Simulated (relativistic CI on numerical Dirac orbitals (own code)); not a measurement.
One change at a time: Md XCVIII

Base calculation: Dirac-Coulomb-Breit CI, orbitals from a KLI potential per configuration, QED by a radiative potential, unscaled Slater integrals.

CI space (outside the closed core 1s2): 2s2, 2s.2p, 2p2, 2p.3s, 2p.3p, 2s.3s, 2s.3p, 2s.3d, 2s.4s, 2s.4p, 2s.4d, 2s.4f, 2s.5s, 2s.5p, 3s2, 2s.5d, 2s.5f, 2s.5g, 3s.3p, 3p2. Levels of other configurations are missing.

Variants: (1) valence Slater integrals scaled by 0.9; (2) one mean potential for all configurations; (3) only the first 3 configurations. Shifts of the energy above 2s2 1S_0, in eV, for the lowest level and the first level of each name with at least 55 % of one term (blank where a level changes its place among those of its configuration and J or its character, or is not in the variant):

```tsv
Level	Base	Δ(1)	Δ(2)	Δ(3)
2s2 1S_0	0.0	0.0	0.0	0.0
2s.2p 3P°_0	306.7	+2.1	+0.2	+0.4
2s.2p 3P°_1	348.0	-3.7	+0.2	+0.3
2p2 3P_0	837.1	-6.0	+1.4	+1.1
2s.2p 3P°_2	6906.2	+2.7	+0.2	-0.5
2s.2p 1P°_1	7048.2	-10.5	+0.2	-0.3
2p2 3P_1	7359.7	+0.4	+1.0	-0.2
2p2 1D_2	7373.2	-3.1	+1.0	0.0
2p2 3P_2	13992.9	-1.1	+0.6	-0.3
2p2 1S_0	14099.0	-9.3	+0.7	-0.2
2s.3s 3S_1	23658.5	-0.6	-0.9	
2s.3s 1S_0	23722.1	-6.1	-0.5	
2s.3p 3P°_1	23789.5	-1.9	-0.6	
2s.3p 3P°_0	23795.0	-1.7	-0.6
```

At this charge energies of transitions that change n are usually good to better than 1 %, and those within a shell (Δn = 0) to a few per cent.

Ionisation energy from the two ground configurations alone: base 40995.2 eV. The NIST ASD value (theoretical) is 41000 eV.

LS names give the leading component of a level, which can be under half, so a name can repeat, a term be missing and a line seem to break the LS rules.

Cost: 4 timed runs behind this took 0.07 to 1.7 s of wall time each, on one thread (processor not recorded).
